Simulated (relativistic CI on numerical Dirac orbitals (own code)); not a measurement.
## Line list: Forbidden lines, Md XL

Method of calculation: Dirac-Coulomb-Breit CI, orbitals from a KLI potential per configuration, QED by a radiative potential, unscaled Slater integrals (own radial code, finite nucleus).

Configurations in the expansion (outside the closed core [Kr] 4d10): 4f14 5s2, 4f14 5s 5p, 4f14 5s 5d, 4f14 5s 5f, 4f14 5p 5d, 4f14 5s 5g, 4f13 5s2 5p, 4f13 5s2 5d, 4f14 5p2, 4f13 5p3, 4f13 5p2 5d, 4f14 5d2, 4f13 5p 5d2, 4f13 5d3, 4f14 5f2, 4f13 5p 5f2, 4f13 5d 5f2. Double excitations out of closed p, d and f shells are left out; levels of such configurations are missing from the list, as are those of other unlisted configurations, and high levels can miss mixing partners.

```tsv
λ vac (nm)	Lower	Upper	Type	A (s⁻¹)	E lower (eV)	E upper (eV)
2.4692	4f14 5p2 3P_0 [4]	4f13 5p3 3F_2 [69]	E2	5.59e+07	177.135	679.259
2.4945	4f14 5s2 1S_0 [1]	4f13 5s2 5p 3F_2 [29]	E2	5.49e+07	0.000	497.021
2.5715	4f14 5p2 3P_1 [7]	4f13 5p3 3F_3 [90]	E2	1.83e+08	308.663	790.807
2.5839	4f14 5p2 3P_0 [4]	4f13 5p3 3D_2 [59]	E2	2.01e+08	177.135	656.976
2.5840	4f14 5p2 1D_2 [8]	4f13 5p3 3F_4 [88]	E2	2.98e+07	309.986	789.798
2.6090	4f14 5s2 1S_0 [1]	4f13 5s2 5p 1D_2 [24]	E2	2.07e+08	0.000	475.214
2.7412	4f13 5s2 5p 3D_3 [9]	4f13 5p3 5F_5 [87]	E2	9.54e+05	337.167	789.471
3.3338	4f14 5p2 3P_1 [7]	4f13 5p3 3F_3 [70]	E2	1.55e+07	308.663	680.568
3.3455	4f14 5p2 3P_1 [7]	4f13 5p3 3F_2 [69]	E2	2.67e+07	308.663	679.259
3.3457	4f14 5p2 1D_2 [8]	4f13 5p3 3F_3 [70]	E2	2.11e+07	309.986	680.568
3.3575	4f14 5p2 1D_2 [8]	4f13 5p3 3F_2 [69]	E2	1.07e+07	309.986	679.259
3.3686	4f14 5p2 1D_2 [8]	4f13 5p3 3G_4 [68]	E2	3.48e+07	309.986	678.040
3.3773	4f14 5p2 3P_1 [7]	4f13 5p3 3D_1 [67]	E2	3.35e+07	308.663	675.771
3.8714	4f14 5s 5d 3D_2 [13]	4f13 5p3 3G_4 [68]	E2	1.18e+06	357.783	678.040
3.8851	4f13 5s2 5p 3D_3 [9]	4f13 5p3 3G_5 [57]	E2	1.10e+06	337.167	656.296
8.7878	4f13 5s2 5p 3D_3 [9]	4f13 5s2 5p 3F_4 [26]	E2	1.87e+06	337.167	478.254
8.7878	4f13 5s2 5p 3D_3 [9]	4f13 5s2 5p 3F_4 [26]	M1	4.79e+06	337.167	478.254
8.8028	4f13 5s2 5p 3G_3 [12]	4f13 5s2 5p 3F_3 [30]	E2	2.54e+06	357.449	498.295
8.8028	4f13 5s2 5p 3G_3 [12]	4f13 5s2 5p 3F_3 [30]	M1	6.38e+06	357.449	498.295
8.8237	4f14 5s 5d 3D_2 [13]	4f13 5s2 5p 3F_3 [30]	M1	2.13e+06	357.783	498.295
8.8242	4f13 5s2 5p 3G_4 [10]	4f13 5s2 5p 3F_4 [26]	E2	2.30e+06	337.750	478.254
8.8242	4f13 5s2 5p 3G_4 [10]	4f13 5s2 5p 3F_4 [26]	M1	6.66e+06	337.750	478.254
8.8832	4f13 5s2 5p 3G_3 [12]	4f13 5s2 5p 3F_2 [29]	E2	3.30e+06	357.449	497.021
8.8883	4f13 5s2 5p 3D_3 [9]	4f13 5s2 5p 1F_3 [25]	M1	8.48e+06	337.167	476.659
8.9045	4f14 5s 5d 3D_2 [13]	4f13 5s2 5p 3F_2 [29]	M1	3.69e+06	357.783	497.021
8.9256	4f13 5s2 5p 3G_4 [10]	4f13 5s2 5p 1F_3 [25]	M1	2.80e+06	337.750	476.659
8.9256	4f13 5s2 5p 3G_4 [10]	4f13 5s2 5p 1F_3 [25]	E2	3.04e+06	337.750	476.659
8.9613	4f14 5s 5d 3D_2 [14]	4f13 5s2 5p 3F_3 [30]	M1	2.85e+06	359.941	498.295
8.9696	4f13 5s2 5p 3G_3 [12]	4f13 5s2 5p 3G_4 [28]	E2	1.25e+06	357.449	495.676
8.9696	4f13 5s2 5p 3G_3 [12]	4f13 5s2 5p 3G_4 [28]	M1	1.13e+07	357.449	495.676
8.9813	4f13 5s2 5p 3D_3 [9]	4f13 5s2 5p 1D_2 [24]	M1	1.11e+07	337.167	475.214
9.0150	4f14 5s 5p 3P°_0 [2]	4f14 5s 5p 3P°_2 [5]	E2	1.64e+06	78.148	215.679
9.0251	4f13 5s2 5p 3D_3 [9]	4f13 5s2 5p 3G_5 [23]	E2	2.70e+06	337.167	474.545
9.0446	4f14 5s 5d 3D_2 [14]	4f13 5s2 5p 3F_2 [29]	M1	4.95e+06	359.941	497.021
9.0635	4f13 5s2 5p 3G_4 [10]	4f13 5s2 5p 3G_5 [23]	E2	1.06e+06	337.750	474.545
9.0635	4f13 5s2 5p 3G_4 [10]	4f13 5s2 5p 3G_5 [23]	M1	1.11e+07	337.750	474.545
9.1343	4f14 5s 5d 3D_2 [14]	4f13 5s2 5p 3G_4 [28]	E2	1.37e+06	359.941	495.676
9.1419	4f14 5s 5d 3D_2 [13]	4f13 5s2 5p 3D_1 [27]	M1	4.68e+06	357.783	493.404
9.2870	4f13 5p3 3G_5 [57]	4f13 5p3 3F_4 [88]	M1	8.09e+06	656.296	789.798
9.2897	4f14 5s 5d 3D_2 [14]	4f13 5s2 5p 3D_1 [27]	M1	6.26e+06	359.941	493.404
9.3098	4f13 5p3 3G_5 [57]	4f13 5p3 5F_5 [87]	M1	1.43e+07	656.296	789.471
9.4276	4f13 5p3 3F_3 [60]	4f13 5p3 3F_4 [88]	M1	9.09e+06	658.286	789.798
9.4500	4f14 5s 5p 3P°_1 [3]	4f14 5s 5p 3P°_2 [5]	E2	2.14e+06	84.480	215.679
9.4500	4f14 5s 5p 3P°_1 [3]	4f14 5s 5p 3P°_2 [5]	M1	1.05e+07	84.480	215.679
9.5705	4f13 5p3 3F_4 [62]	4f13 5p3 5F_5 [87]	M1	6.09e+06	659.923	789.471
```

Terms are leading LS components. Brackets give the number of a level in order of energy, since labels repeat. The list gives strong lines, with weight on those to low levels, among the lowest 200 of 3180 levels, so that lines to higher ones, which can be the strongest, are missing. Levels whose partners in the same complex of configurations lie outside the list can be far off, and so can their lines. Rates are taken at the computed energies, electric ones in the length gauge.

At this charge energies of transitions that change n are usually good to better than 1 %, and those within a shell (Δn = 0) to a few per cent.

LS names give the leading component of a level, which can be under half, so a name can repeat, a term be missing and a line seem to break the LS rules.

Run time: the run behind this took 2.4 s (wall time) on one thread of AMD EPYC 9R45 (Zen 5). The host was shared, so the time is rough.
